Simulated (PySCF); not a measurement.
A fit for the 17O shielding

GIAO PBE0/pcSseg-1 on GFN2-xTB geometries (PySCF 2.14, gas phase, non-relativistic):

```tsv
SMILES	Hirshfeld charge (e) of O	σ(O) (ppm)
O[Si@H]([SiH3])S[SiH3]	-0.305	303.2
O[Si@H]([SiH3])[SiH2]S[SiH3]	-0.312	337.6
CC[Si@](O)([SiH3])S[SiH3]	-0.303	290.3
C=CO[Si@@H]([SiH3])S[SiH3]	-0.176	215.0
CCC[SiH2][Si@@H](O)S[SiH3]	-0.297	302.3
```

(1) Fit σ(O) as a line in the Hirshfeld charge of O. How well does it hold?

(2) A further member, `C[Si@H](O)S[SiH3]`, has x = -0.304. What does the line predict, and what does the calculation give?

## Answers

(1) σ = 82.6 − 743.4 x, with x in e; correlation -0.94, rms deviation 13.3 ppm, largest 23.1 ppm at `O[Si@H]([SiH3])[SiH2]S[SiH3]`. A charge says how many electrons sit at the atom, not how easily they circulate, so such a line holds only within like compounds.

(2) The line gives 308.6 ppm; the calculation 294.1 ppm, a difference of -14.5 ppm, within the usual scatter of the fit.

Time and hardware: 6 timed runs behind this (PBE0/pcSseg-1 NMR shielding; inputs of 13 to 22 atoms) took 28 s to 1.7 min of wall time each (median 66 s), on one thread of Arm Neoverse N1. The hosts were shared, so the times are rough.
